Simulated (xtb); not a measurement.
C₄H₇NSi, SMILES C1[SiH2]C=CCN=1. All values are semi-empirical tight-binding results from xtb (GFN2-xTB unless named), good for trends rather than for accurate numbers. The structure is a stationary point at GFN2-xTB. The structure was generated by enumeration, and PubChem lists no compound with its InChIKey, so it may never have been made. Other conformers were not sampled.

Optimised geometry:

Bonded distances (Å): C1–C2 1.328, C1–C6 1.500, C1–H7 1.086, C2–Si3 1.871, C2–H8 1.083, Si3–C4 1.894, Si3–H9 1.467, Si3–H10 1.467, C4–N5 1.261, C4–H11 1.089, N5–C6 1.429, C6–H12 1.100, C6–H13 1.100. Bond angles (°): C2–C1–C6 126.9, C2–C1–H7 120.8, C6–C1–H7 112.3, C1–C2–Si3 120.6, C1–C2–H8 118.6, Si3–C2–H8 120.8, C2–Si3–C4 99.5, C2–Si3–H9 112.6, C2–Si3–H10 112.6, C4–Si3–H9 110.2, C4–Si3–H10 110.2, H9–Si3–H10 111.1, Si3–C4–N5 126.4, Si3–C4–H11 119.8, N5–C4–H11 113.7, C4–N5–C6 124.2, C1–C6–N5 122.4, C1–C6–H12 108.5, C1–C6–H13 108.5, N5–C6–H12 105.6, N5–C6–H13 105.6, H12–C6–H13 105.1.
Charge 0, spin multiplicity 1.

```
Property                                          Result
-----------------------------------------  -------------
point group as xtb finds it                           Cs
orbital gap                                      2.58 eV
dipole moment                                     1.33 D
zero-point energy                          59.9 kcal/mol
G − E(el) at 298.15 K (modified RRHO)      40.9 kcal/mol
static polarisability (D4 model)              79.7 bohr³
solvation energy, GFN2-xTB/ALPB(water)     -1.6 kcal/mol
solvation energy, GFN2-xTB/ALPB(methanol)  -4.4 kcal/mol
```

Computed atomic charges and the Wiberg bond orders between heavy atoms:
charges (e) C1 -0.04, C2 -0.14, Si3 0.43, C4 -0.03, N5 -0.22, C6 0.01, H7 0.02, H8 0.02, H9 -0.09, H10 -0.09, H11 0.02, H12 0.06, H13 0.06. Bond orders C1–C2 1.93, C2–Si3 0.92, Si3–C4 0.86, C4–N5 1.94, C1–C6 1.02, N5–C6 1.04.
